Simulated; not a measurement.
W II, 73 electrons, occupied as [Xe] 4f14 5d4 6s1.

All-electron calculation, scalar-relativistic Kohn-Sham, HCTH/407, spin-polarised, spherical densities, point nucleus; open shells are filled with parallel spins first (spin-orbit coupling, left out, can overturn this in heavy ions). Program: a radial shooting solver on a logarithmic mesh with Libxc functionals.

Energy parts (hartree):
part                       energy
total                 -16151.7916
kinetic                17797.6302
electron-nucleus      -39916.7572
Hartree                 6299.8776
exchange-correlation    -332.5422

Orbitals (lengths in bohr, moments of r in powers of bohr):
orbital  occ.  eigenvalue (hartree)       <r^4>   <1/r>      <r^2>
1s up       1             -2553.621   5.820e-07   87.08  0.0004631
1s down     1             -2553.621   5.820e-07   87.08  0.0004631
2s up       1             -441.3544  0.00008747   20.36   0.007119
2s down     1             -441.3473  0.00008747   20.36   0.007119
2p up       3             -386.1586  0.00006867   18.45   0.005890
2p down     3             -386.1527  0.00006867   18.45   0.005890
3s up       1             -101.9158    0.003214   7.542    0.04620
3s down     1             -101.9133    0.003214   7.542    0.04620
3p up       3             -85.56604    0.003456   6.964    0.04695
3p down     3             -85.56323    0.003456   6.964    0.04695
3d up       5             -66.77343    0.002666   6.582    0.03890
3d down     5             -66.76856    0.002666   6.582    0.03891
4s up       1             -21.26100     0.07535   3.207     0.2279
4s down     1             -21.25527     0.07534   3.207     0.2279
4p up       3             -15.89320      0.1004   2.914     0.2595
4p down     3             -15.88794      0.1003   2.914     0.2595
4d up       5              -9.09073      0.1474   2.594     0.3021
4d down     5              -9.08434      0.1468   2.594     0.3018
5s up       1              -3.21846       2.439   1.250      1.285
5s down     1              -3.14962       2.351   1.264      1.262
5p up       3              -1.90799       4.885   1.048      1.778
5p down     3              -1.81372       4.842   1.062      1.756
4f up       7              -1.53869      0.5155   2.089     0.4632
4f down     7              -1.52348      0.4834   2.099     0.4528
5d up       4              -0.47885       35.57  0.6750      4.379
6s up       1              -0.47846       129.7  0.4428      9.229
6s down     0              -0.40937       54.36  0.4911      6.617
5d down     0              -0.38070       25.38  0.6719      4.092
6p up       0              -0.26308       460.2  0.3309      16.86

The highest occupied level is 6s up at -13.019 eV. Spin moment in Bohr magnetons: 5. For comparison, the ionisation energy in NIST's Atomic Spectra Database is 16.4 eV (semi-empirical). In exact Kohn-Sham theory the highest level is minus the ionisation energy, but local and semilocal functionals leave it too shallow, through self-interaction and a potential that decays too fast; potentials with the right tail come closer. Summed over all electrons, <r^2> = 52.15 bohr^2, which gives a Langevin (diamagnetic) susceptibility term of -41.3 x 10^-6 cm^3/mol.

Run on one thread of a shared host, so times are rough (Arm Neoverse N1): 0.56 s of CPU time, 0.56 s wall, 20 iterations on 2686 mesh points.
